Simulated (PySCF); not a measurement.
From one molecule to another.

First species: BMe2(NMe2), C₄H₁₂BN.
Structure used (PBE0-D3(BJ)/def2-SVP), in Å, numbered top down from 1:
```
atom  x, y, z in Å
B1     0.3658    0.6229   -0.0065
C2     1.5956    0.7949   -1.0012
H3     1.2771    0.7119   -2.0553
H4     2.3652    0.0186   -0.8500
H5     2.0885    1.7711   -0.8878
C6    -0.0589    1.8087    0.9652
H7    -1.1099    2.1107    0.8156
H8     0.5620    2.7050    0.8233
H9     0.0292    1.5161    2.0261
N10   -0.3567   -0.5910    0.0121
C11   -0.0525   -1.7213   -0.8302
C12   -1.4772   -0.8468    0.8833
H13    0.1932   -2.6159   -0.2283
H14    0.8001   -1.5078   -1.4843
H15   -0.9152   -1.9880   -1.4687
H16   -1.7035    0.0283    1.5025
H17   -2.3846   -1.1005    0.3044
H18   -1.2744   -1.6998    1.5574
```

Second species: C4H12O2Si2.
SMILES: `O1[SiH](OCCC1)C[SiH3]`

Levels: B3LYP/def2-SVPD for HOMO energy, LUMO energy, HOMO–LUMO gap and static isotropic polarisability; TDDFT B3LYP/def2-SVPD for lowest singlet excitation; TDA B3LYP/def2-SVPD for lowest triplet excitation (Tamm–Dancoff); ΔSCF B3LYP/def2-SVPD for vertical ionisation energy. Geometries: PBE0-D3(BJ)/def2-SVP. Each structure is a single optimised conformer of the isolated species, non-relativistic unless stated; the electronic structure was computed with PySCF and density fitting.

```csv
property,column X,column Y
HOMO energy,-7.42 eV,-6.72 eV
LUMO energy,0.16 eV,0.15 eV
HOMO–LUMO gap,7.58 eV,6.87 eV
lowest singlet excitation,6.77 eV,5.97 eV
lowest triplet excitation (Tamm–Dancoff),6.66 eV,5.42 eV
static isotropic polarisability,103.9 au,75.2 au
vertical ionisation energy,9.30 eV,8.87 eV
```

Question: Which column belongs to which species?

Answer: Column X is the second species and column Y the first. The first has 18 atoms and 48 electrons, the second 20 and 80.

Question: How does each property change from the first species to the second?

Answer: HOMO energy -0.70 eV; LUMO energy +0.01 eV; HOMO–LUMO gap +0.71 eV; lowest singlet excitation +0.80 eV; lowest triplet excitation (Tamm–Dancoff) +1.24 eV; static isotropic polarisability +28.7 au; vertical ionisation energy +0.43 eV.

On the first: The ΔSCF ionisation energy exceeds −ε(HOMO) by 2.15 eV with B3LYP. The polarisability is 11.15 Å³ as a volume (1 au = 0.148185 Å³), or 1.57 au for each of the 48 electrons.

On the second: The ΔSCF ionisation energy exceeds −ε(HOMO) by 1.88 eV with B3LYP. The principal polarisabilities are 93.1, 103.4 and 115.1 au; their mean is the isotropic value.

Cost: of two timed runs behind this (TDDFT B3LYP/def2-SVPD; inputs of 18 to 20 atoms), the shorter needed 67 s of wall time and the longer 15 min, on one thread of Arm Neoverse N1 or Arm Neoverse V1. The hosts were shared with other jobs.
